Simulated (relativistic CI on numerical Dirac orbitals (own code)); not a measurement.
# One change at a time: Fm⁶⁴⁺

Base calculation: Dirac-Coulomb-Breit CI, KLI orbitals optimised for each configuration, QED by a radiative potential, unscaled Slater integrals.

CI space (outside the closed core [Ar] 3d10): 4s²4p⁶, 4s²4p⁵4d, 4s²4p⁵4f, 4s4p⁶4d, 4s4p⁶4f, 4s²4p⁵5s, 4p⁶4d4f, 4p⁶4d², 4p⁵4d³, 4p⁵4d²4f, 4p⁵4d²5s, 4p⁶4f², 4p⁵4d4f², 4p⁵4f³, 4p⁵4f²5s. Double excitations out of closed p, d and f shells are left out; levels of such configurations are missing from the list, as are those of other unlisted configurations, and high levels can miss mixing partners.

The lowest level and the first level of each name with at least 55 % of one term (blank where a level has no safe partner in the second run):

```tsv
Level	Base (eV)	Shift (eV)
4s²4p⁶ ¹S0	0.000	0.000
4s²4p⁵4d ³P°0	244.052	+1.497
4s²4p⁵4d ³P°1	253.343	+0.713
4s²4p⁵4d ³F°4	343.763	+0.766
4s²4p⁵4d ³D°3	355.916	-0.458
4s²4p⁵4d ¹P°1	383.259	-3.130
4s²4p⁵4f ³D1	640.509	+1.302
4s²4p⁵4f ³D2	649.699	+0.457
4s²4p⁵4f ³G5	674.793	+0.482
4s²4p⁵4f ³F4	685.361	-0.552
4s²4p⁵4f ¹D2	686.265	-0.736
4s²4p⁵4d ³F°2	732.121	+0.706
4s4p⁶4d ³D1	933.807	+0.171
4s4p⁶4d ³D2	938.921	-0.183
```

At this charge energies of transitions that change n are usually good to better than 1 %, and those within a shell (Δn = 0) to a few per cent.

(1) One thing was changed in a second run, which moved the levels as shown. Which?
A. Breit term removed
B. non-relativistic limit
C. QED terms removed
D. valence Slater integrals scaled by 0.9
E. configuration mixing switched off

## Answers

(1) D. Valence Slater integrals scaled by 0.9. Scaling acts on the splittings between terms and on the mixing, and leaves the fine structure of pure LS terms nearly alone; in jj coupling it moves the levels of one term differently.

LS names give the leading component of a level, which can be under half, so a name can repeat, a term be missing and a line seem to break the LS rules.

Two timed runs behind this took 2.1 s of wall time each, on one thread of Arm Neoverse N1. The hosts were shared with other jobs, which can slow a run.
